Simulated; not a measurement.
Species: Ru3+. Configuration: [Kr] 4d4 5p1 (not the ground configuration). All-electron calculation, non-relativistic Kohn-Sham, PBE, spin-polarised, spherical densities, point nucleus; open shells are filled with parallel spins first (spin-orbit coupling, left out, can overturn this in heavy ions); relativity is left out, which matters for an element this heavy. Program: a radial shooting solver on a logarithmic mesh with Libxc functionals.

Unscreened Slater integrals over Kohn-Sham orbitals (eV). They are taken over the spin-up orbitals.

integral     value
F0(5p,5p)   8.6484
F2(5p,5p)   4.7112
F0(5p,4d)   10.573
F2(5p,4d)   3.4285
G1(5p,4d)   1.3008
G3(5p,4d)   1.1742
F0(5p,4p)   10.879
F2(5p,4p)   2.8316
G0(5p,4p)  0.59768
G2(5p,4p)  0.78248
F0(5p,4s)   10.968
G1(5p,4s)  0.81833
F0(4d,4d)   17.876
F2(4d,4d)   9.0989
F4(4d,4d)   6.0056
F0(4d,4p)   19.639
F2(4d,4p)   9.8940
G1(4d,4p)   12.487
G3(4d,4p)   7.6865
F0(4d,4s)   20.161
G2(4d,4s)   9.3333
F0(4p,4p)   22.068
F2(4p,4p)   11.658
F0(4p,4s)   22.825
G1(4p,4s)   15.625
F0(4s,4s)   23.676

Derived for the open shells (J is the average intra-shell exchange parameter used in DFT+U). 4d: Racah B = F2/49 - 5 F4/441 = 0.1176 eV, C = 35 F4/441 = 0.4766 eV, C/B = 4.05, F4/F2 = 0.660, J = (F2 + F4)/14 = 1.079 eV. 5p: J = F2/5 = 0.9422 eV.

Time and hardware: the run behind this needed 0.17 s on one thread (processor not recorded).
